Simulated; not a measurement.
Polarisabilities and homonuclear dispersion coefficients (atomic units). Calculated with a radial shooting solver on a logarithmic mesh with Libxc functionals: scalar-relativistic Kohn-Sham, LB94 model potential, spin-polarised, spherical densities, finite nucleus; open shells are filled with parallel spins first (spin-orbit coupling, left out, can overturn this in heavy ions); Fermi nuclear charge, rms radius of each element as measured or else 0.836 A^(1/3) + 0.57 fm. Response by self-consistent Sternheimer equations with the Hartree and adiabatic LDA kernel, the relativistic mass of each level held fixed and spin-orbit coupling left out. For heavy and open-shell atoms this level of theory can miss by tens of per cent. "Uncoupled" leaves out the induced potential. Quadrupole and octupole values are given only where no p, d or f shell is open.

| species | configuration | alpha1 (bohr^3) | alpha1, uncoupled | alpha2 (bohr^5) | alpha3 (bohr^7) | C6 | C8 | recommended alpha1 |
|---|---|---|---|---|---|---|---|---|
| Cm+ | [Rn] 5f7 7s2 | 53.60 | 96.41 | - | - | 600.2 | - | - |
| Pu3+ | [Rn] 5f5 | 9.512 | 20.16 | - | - | - | - | - |
| Li+ | [He] | 0.1984 | 0.2123 | 0.1225 | 0.1836 | 0.08162 | 0.2793 | - |
| F | [He] 2s2 2p5 | 3.543 | 4.174 | - | - | 9.256 | - | 3.74 +/- 0.08 |
| Ir+ | [Xe] 4f14 5d7 6s1 | 21.34 | 37.72 | - | - | 168.4 | - | - |
| Yb+ | [Xe] 4f14 6s1 | 44.24 | 65.73 | 725.1 | 5245 | 312.5 | 17900 | - |

Recommended values: Schwerdtfeger and Nagle, table of static dipole polarisabilities (2023 update), measured or computed.

Timing: 6 timed runs behind this took 0.12 to 2.6 s of wall time each (median 2 s), on one thread (processor not recorded).
